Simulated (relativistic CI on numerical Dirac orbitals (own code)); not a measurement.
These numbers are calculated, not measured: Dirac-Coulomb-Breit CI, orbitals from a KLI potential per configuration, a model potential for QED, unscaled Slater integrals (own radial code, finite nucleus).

Configuration list (outside the closed core [Ar] 3d10): 4s²4p⁶4d¹⁰4f¹³, 4s²4p⁶4d⁹4f¹⁴, 4s²4p⁶4d¹⁰4f¹²5s, 4s²4p⁶4d¹⁰4f¹¹5s², 4s²4p⁶4d¹⁰4f¹²5p, 4s²4p⁵4d¹⁰4f¹⁴, 4s²4p⁶4d¹⁰4f¹¹5s5p, 4s²4p⁶4d⁹4f¹³5s, 4s²4p⁶4d¹⁰4f¹²5d, 4s²4p⁶4d⁹4f¹²5s², 4s²4p⁶4d¹⁰4f¹¹5s5d, 4s²4p⁶4d¹⁰4f¹¹5p², 4s²4p⁶4d⁸4f¹⁴5s, 4s4p⁶4d¹⁰4f¹⁴, 4s²4p⁶4d¹⁰4f¹²5f, 4s²4p⁶4d⁹4f¹³5p, 4s²4p⁶4d⁹4f¹²5s5p, 4s²4p⁶4d¹⁰4f¹¹5p5d, 4s²4p⁶4d⁸4f¹⁴5p, 4s²4p⁶4d¹⁰4f¹²6s, 4s²4p⁶4d⁸4f¹³5s², 4s²4p⁶4d¹⁰4f¹²5g, 4s²4p⁶4d⁹4f¹²5p², 4s²4p⁶4d¹⁰4f¹¹5d², 4s²4p⁵4d¹⁰4f¹²5s², 4s²4p⁶4d⁹4f¹³5d, 4s²4p⁶4d⁸4f¹⁴5d, 4s²4p⁶4d¹⁰4f¹²6p, 4s²4p⁵4d⁹4f¹⁴5s, 4s²4p⁵4d¹⁰4f¹³5s, 4s²4p⁶4d¹⁰4f¹²6d, 4s²4p⁶4d¹⁰4f¹²7s, 4s²4p⁶4d⁹4f¹³6s, 4p⁶4d¹⁰4f¹⁴5s. Levels of other configurations are missing.

At this charge energies of transitions that change n are usually good to better than 1 %, and those within a shell (Δn = 0) to a few per cent.

Outline of the computed level scheme of Cn LIV. Lowest level of each configuration: 4s²4p⁶4d¹⁰4f¹³ ²F°7/2 at 0.000 eV; 4s²4p⁶4d¹⁰4f¹²5s ⁴H13/2 at 424.941 eV; 4s²4p⁶4d⁹4f¹⁴ ²D5/2 at 526.384 eV; 4s²4p⁶4d¹⁰4f¹²5p ⁴G°11/2 at 539.056 eV.

Some strong electric-dipole decays among the lowest 45 levels: 4s²4p⁶4d⁹4f¹⁴ ²D5/2 → 4s²4p⁶4d¹⁰4f¹³ ²F°7/2 (4.2e+12 s⁻¹); 4s²4p⁶4d⁹4f¹⁴ ²D5/2 → 4s²4p⁶4d¹⁰4f¹³ ²F°5/2 (1.6e+11 s⁻¹); 4s²4p⁶4d¹⁰4f¹²5p ²F°7/2 → 4s²4p⁶4d¹⁰4f¹²5s ⁴F9/2 (6.3e+10 s⁻¹); 4s²4p⁶4d¹⁰4f¹²5p ²H°11/2 → 4s²4p⁶4d¹⁰4f¹²5s ²I13/2 (6.3e+10 s⁻¹); 4s²4p⁶4d¹⁰4f¹²5p ⁴G°11/2 → 4s²4p⁶4d¹⁰4f¹²5s ⁴H13/2 (6.1e+10 s⁻¹); 4s²4p⁶4d¹⁰4f¹²5p ²K°13/2 → 4s²4p⁶4d¹⁰4f¹²5s ²I11/2 (5.4e+10 s⁻¹); 4s²4p⁶4d¹⁰4f¹²5p ²I°13/2 → 4s²4p⁶4d¹⁰4f¹²5s ²H11/2 (5.3e+10 s⁻¹); 4s²4p⁶4d¹⁰4f¹²5p ²G°9/2 → 4s²4p⁶4d¹⁰4f¹²5s ²F7/2 (5.1e+10 s⁻¹).

LS names give the leading component of a level, which can be under half, so a name can repeat, a term be missing and a line seem to break the LS rules.

Time and hardware: the run behind this took 19 s on one thread (processor not recorded).
